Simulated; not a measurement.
All-electron atom: Bk XXXIX in [Kr] 4d10 4f13 (the NIST ground configuration).

All-electron calculation, Dirac Kohn-Sham, PBE, spin-unpolarised, spherical densities, finite nucleus; open shells fill j = l - 1/2 first; Fermi nuclear charge, rms radius 5.82 fm (estimated from 0.836 A^(1/3) + 0.57 fm). Program: a radial shooting solver on a logarithmic mesh with Libxc functionals.

Energy parts (eV):
total: -855812.31
kinetic: 1082850.67
electron-nucleus: -2159467.82
Hartree: 233771.98
exchange-correlation: -12967.15

Orbitals (lengths in bohr, moments of r in powers of bohr; <r^-3> diverges for s and p1/2; r(90%) holds 90 % of the orbital's charge):
orbital  occ.  eigenvalue (eV)      <r>  <r^-3>       <r^4>  r(90%)
1s1/2       2        -133042.2  0.01260       -   1.473e-07  0.0235
2s1/2       2        -26424.09  0.05201       -  0.00001939  0.0827
2p1/2       2        -25609.80  0.04174       -  0.00001086  0.0712
2p3/2       4        -20607.94  0.05267   42960  0.00002253  0.0857
3s1/2       2        -7727.922   0.1355       -   0.0006825   0.200
3p1/2       2        -7349.816   0.1267       -   0.0005706   0.192
3p3/2       4        -6175.542   0.1462   10970   0.0009661   0.219
3d3/2       4        -5577.618   0.1256    1966   0.0006001   0.195
3d5/2       6        -5346.092   0.1312    1464   0.0006952   0.202
4s1/2       2        -2918.738   0.2895       -     0.01273   0.414
4p1/2       2        -2743.576   0.2861       -     0.01261   0.414
4p3/2       4        -2416.897   0.3211    3124     0.01960   0.462
4d3/2       4        -2138.840   0.3133   538.6     0.01907   0.461
4d5/2       6        -2078.243   0.3230   391.5     0.02136   0.474
4f5/2       6        -1715.736   0.3016   102.9     0.01807   0.458
4f7/2       7        -1698.458   0.3061   95.91     0.01900   0.464

The highest occupied level is 4f7/2 at -1698.5 eV. The density falls to 0.001 e/bohr^3 at r = 1.00 bohr.

The run behind this took 0.12 s on one thread (processor not recorded).
